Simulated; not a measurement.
Reactions of ClH$_{3}$S$_{3}$Sn, SMILES `[SH][Sn]([SH])([SH])[Cl]`.

Gas-phase electronic energies from the program, PBE0-D4/def2-TZVP geometries. CBS: MP2 limit from def2 TZ/QZ plus the TZ coupled-cluster correction, frozen cores. This one scheme is used for every species, atoms too. Functionals use def2-TZVPP. B3LYP here is the variant with VWN-RPA as its local correlation; programs differ in this. Open shells (•) are unrestricted, without spin–orbit coupling. Spin–orbit coupling would lower the free atoms: a little for Cl, S; strongly for Sn. Elements past krypton have def2 core potentials. Bonds to Hf, Sn are less sure, by a few kJ/mol each and by 10 to 20 or more in all where they break to atoms, as the def2 sets lack core-valence functions. Each species was taken in one conformer, which may not be the lowest.

```csv
reaction,HF/CBS(def2) (eV),ωB97M-V (eV),B3LYP-D4 (eV),ωB97X-V (eV),CCSD(T)/CBS(def2) (eV)
`[SH][Sn]([SH])([SH])[Cl]` → Cl• + `[SH][Sn]([SH])[SH]`•,2.84,3.85,3.55,3.90,3.94
`[SH][Sn]([SH])([SH])[Cl]` + `FC(F)(F)F` → `[F][Sn]([SH])([SH])[SH]` + `FC(F)(F)Cl`,1.07,0.80,0.77,0.78,0.79
`[SH][Sn]([SH])([SH])[Cl]` + H₂S → `[SH][Sn]([SH])([SH])[SH]` + HCl,0.42,0.30,0.29,0.31,0.27
`[SH][Sn]([SH])([SH])[Cl]` + H₂ → `[SH][SnH]([SH])[SH]` + HCl,0.69,0.76,0.82,0.75,0.80
`[SH][Sn]([SH])([SH])[Cl]` + `[SH][Hf]([SH])([SH])[SH]` → `[SH][Sn]([SH])([SH])[SH]` + `[SH][Hf]([SH])([SH])[Cl]`,-0.43,-0.44,-0.45,-0.44,-0.44
`[SH][Sn]([SH])([SH])[Cl]` → Cl• + 3 H• + 3 S• + Sn•,15.41,23.20,22.66,23.30,23.24
`[SH][Sn]([SH])([SH])[Cl]` → `SS` + `[SH][Sn][Cl]`,1.29,1.38,1.16,1.47,1.48
`[SH][Sn]([SH])([SH])[Cl]` + `CC(C)=N` → `[SH][SnH]([SH])[SH]` + `CC(=N)CCl`,1.78,1.65,1.70,1.64,1.69
`[SH][Sn]([SH])([SH])[Cl]` + HCl → `[SH][Sn]([SH])([Cl])[Cl]` + H₂S,-0.37,-0.26,-0.24,-0.27,-0.23
`[SH][Sn]([SH])([SH])[Cl]` + H–F → `[F][Sn]([SH])([SH])[SH]` + HCl,0.31,0.32,0.33,0.28,0.38
```

Largest T1 diagnostic: 0.017, for `[SH][Sn]([SH])[SH]`•.

Wall-clock times of runs on species here (2 to 11 atoms): PBE0-D4/def2-TZVPP single point (18 runs), 0.05 to 15 s each on 2 to 4 threads, plus one NVIDIA H100 GPU for 2 of the runs; PBE0-D4/def2-TZVP vibrational analysis (16 runs), 0.15 s to 6.3 min each on 2 to 4 threads, plus one NVIDIA H100 GPU for 2 of the runs. They ran on various AMD EPYC, Arm Neoverse and Intel Xeon processors (where recorded). Some hosts and some GPUs were shared with other jobs. The program was a development build.
